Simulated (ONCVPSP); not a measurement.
Wu-Cohen ONCV dataset for Sn (Z = 50), scalar-relativistic all-electron reference.

The input file (ONCVPSP 4.0.1):

```
# ATOM AND REFERENCE CONFIGURATION
# atsym  z   nc   nv     iexc    psfile
  Sn 50.00    9    2  -118130      upf
#
#   n    l    f
    1    0    2.00
    2    0    2.00
    2    1    6.00
    3    0    2.00
    3    1    6.00
    3    2   10.00
    4    0    2.00
    4    1    6.00
    4    2   10.00
    5    0    2.00
    5    1    2.00
#
# PSEUDOPOTENTIAL AND OPTIMIZATION
# lmax
    1
#
#   l,   rc,      ep,       ncon, nbas, qcut
    0    1.95    0.00    4    8    4.30
    1    2.30    0.00    4    7    4.30
#
# LOCAL POTENTIAL
# lloc, lpopt,  rc(5),   dvloc0
    4    4    1.65    4.00
#
# VANDERBILT-KLEINMAN-BYLANDER PROJECTORs
# l, nproj, debl
    0    2    1.80
    1    2    1.00
#
# MODEL CORE CHARGE
# icmod, fcfact, rcfact
    3    1.75    1.30
#
# LOG DERIVATIVE ANALYSIS
# epsh1, epsh2, depsh
   -2.00    5.00    0.02
#
# OUTPUT GRID
# rlmax, drl
    6.00    0.01
#
# TEST CONFIGURATIONS
# ncnf
    4
# nvcnf
#   n    l    f
    2
    5    0    2.00
    5    1    1.00
#
    2
    5    0    2.00
    5    1    0.00
#
    2
    5    0    1.00
    5    1    0.00
#
    2
    5    0    0.00
    5    1    4.00
#
```

Command:

```bash
oncvpsp.x < Sn.dat > Sn.out
```

Output (shortened: citation, most of the input echo, consistency checks and plot data are left out):

```
ONCVPSP  (Optimized Norm-Conservinng Vanderbilt PSeudopotential)
scalar-relativistic version 4.0.1

#   n    l    f        energy (Ha)
    1    0    2.00    -1.0661104E+03
    2    0    2.00    -1.6094146E+02
    2    1    6.00    -1.4450610E+02
    3    0    2.00    -3.1049477E+01
    3    1    6.00    -2.5677928E+01
    3    2   10.00    -1.7398537E+01
    4    0    2.00    -4.9164212E+00
    4    1    6.00    -3.2921006E+00
    4    2   10.00    -9.4695108E-01
    5    0    2.00    -3.8988955E-01
    5    1    2.00    -1.3617600E-01

Reference configufation results
  iterations    25
  all-electron total energy (Ha)   -6.17645438D+03

Begin loop to  construct optimized pseudo wave functions
and semi-local pseudopoentials for all angular momenta

   Wellstate for l =  0  n =  7
     eigenvalue =   1.4101
     asymptotic potential =   1.9101
     half-point radius =  4.8022

Calculating optimized projector #   1

 for l=   0

    Fraction of norm inside rc  0.332203
    Optimizing pswf for qcut=   4.30 a_B^-1,  ecut=   9.23 Ha
    Residual kinetic energy error=  2.04D-05 Ha
 ERROR pspot:  first pseudo wave function has node,          program will stop
 ERROR pspot: try changing psp parameters for this l
```

The run stopped because the optimised pseudo-wave of the first projector has a node, so the radial equation cannot be inverted for a potential.

The run took about 0.33 s on one core of a shared server CPU.
